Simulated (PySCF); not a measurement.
Cost against size for one kind of job: PySCF, PBE0-D3(BJ)/def2-SVP geometry optimisation, gas phase; work: geometry optimisation from a GFN2-xTB start. Hardware: one thread of an Arm Neoverse V1, shared host. Other jobs ran on the host; a repeat could differ by tens of per cent or more.

```tsv
species (SMILES)	atoms	electrons	basis functions	SCF cycles	gradient evaluations	wall time
CO[SiH2]P	11	50	99	50	8	25 s
[SiH3]C1CC1	12	40	100	23	4	?
CC#[C][AlH][CH3]	12	44	109	44	7	24 s
C=C(C)[SiH2]C	15	48	124	33	5	27 s
C[C](=S)[GeH2][SH]	11	82	126	59	9	63 s
Cc1cc[se]c1	12	70	132	77	11	?
C[Si+](C)CCC1CC1	23	70	191	37	6	?
C[C@@H]1CCCN=C1C(F)(F)F	21	86	204	49	7	2.8 min
```

Q: Estimate the withheld figures.

A: `[SiH3]C1CC1`: 12 s; `Cc1cc[se]c1`: 1.9 min; `C[Si+](C)CCC1CC1`: 2.5 min.

Q: With all rows, how does the wall time grow with the number of basis functions N?

A: A straight line through log(time) against log(N) has slope 3.2 between N = 99 and 204, and the rows scatter about it by a factor of about 1.6 (standard error of the fit). This is a fit to these rows, whose iteration counts differ, not the method's formal scaling.
